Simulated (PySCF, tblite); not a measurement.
Isomers of CH8F2Si3. All values are computed: GFN2-xTB (tblite) harmonic vibrations without scaling, gas phase. This tight-binding method is rough: wavenumbers can miss measured ones by several per cent, in bad cases by 10 to 20. Modes of hydrogen on silicon can be 10 to 20 % off. One conformer each.

Electronic energies: PBE0/pcSseg-1 single points on the GFN2-xTB geometries (PySCF, gas phase).

| SMILES | electronic energy, lowest = 0 (kcal/mol) |
| --- | --- |
| C[Si@](F)([SiH3])[SiH2]F | 5.8 |
| FC(F)[SiH]([SiH3])[SiH3] | 88.1 |
| F[SiH2]C[SiH2][SiH2]F | 4.1 |
| F[SiH2]C([SiH3])[SiH2]F | 0.0 |

**Question.** How do GFN2-xTB zero-point energies change the relative energies?

**Answer.** 
```json
{"SMILES": "F[SiH2]C([SiH3])[SiH2]F", "ZPE (kcal/mol)": "49.6", "of it from modes above 1550 cm⁻¹": "27.1", "electronic (kcal/mol)": "0.0", "with ZPE, lowest = 0 (kcal/mol)": "0.0", "lowest mode (cm⁻¹)": "46", "rings": "0"}
{"SMILES": "F[SiH2]C[SiH2][SiH2]F", "ZPE (kcal/mol)": "50.9", "of it from modes above 1550 cm⁻¹": "27.8", "electronic (kcal/mol)": "4.1", "with ZPE, lowest = 0 (kcal/mol)": "5.4", "lowest mode (cm⁻¹)": "12", "rings": "0"}
{"SMILES": "C[Si@](F)([SiH3])[SiH2]F", "ZPE (kcal/mol)": "51.6", "of it from modes above 1550 cm⁻¹": "29.0", "electronic (kcal/mol)": "5.8", "with ZPE, lowest = 0 (kcal/mol)": "7.9", "lowest mode (cm⁻¹)": "16", "rings": "0"}
{"SMILES": "FC(F)[SiH]([SiH3])[SiH3]", "ZPE (kcal/mol)": "48.1", "of it from modes above 1550 cm⁻¹": "26.4", "electronic (kcal/mol)": "88.1", "with ZPE, lowest = 0 (kcal/mol)": "86.6", "lowest mode (cm⁻¹)": "33", "rings": "0"}
```

The zero-point energies span 3.5 kcal/mol, from `FC(F)[SiH]([SiH3])[SiH3]` to `C[Si@](F)([SiH3])[SiH2]F`. The order is unchanged.

**Question.** And how do the electronic energies of GFN2-xTB itself compare?

**Answer.** `F[SiH2]C([SiH3])[SiH2]F` 0.0; `F[SiH2]C[SiH2][SiH2]F` 6.0; `C[Si@](F)([SiH3])[SiH2]F` 12.1; `FC(F)[SiH]([SiH3])[SiH3]` 98.5 kcal/mol, lowest = 0. Against the energies above, taken from the same isomer `F[SiH2]C([SiH3])[SiH2]F`, the largest difference is 10.4 kcal/mol.

Wall time of the runs with 14 atoms in the input: PBE0/pcSseg-1 NMR shielding in PySCF (4 runs), 19 to 35 s each. They ran on one thread of Arm Neoverse N1 or Arm Neoverse V2. Each time covers all that its run computed. The hosts were shared with other jobs.
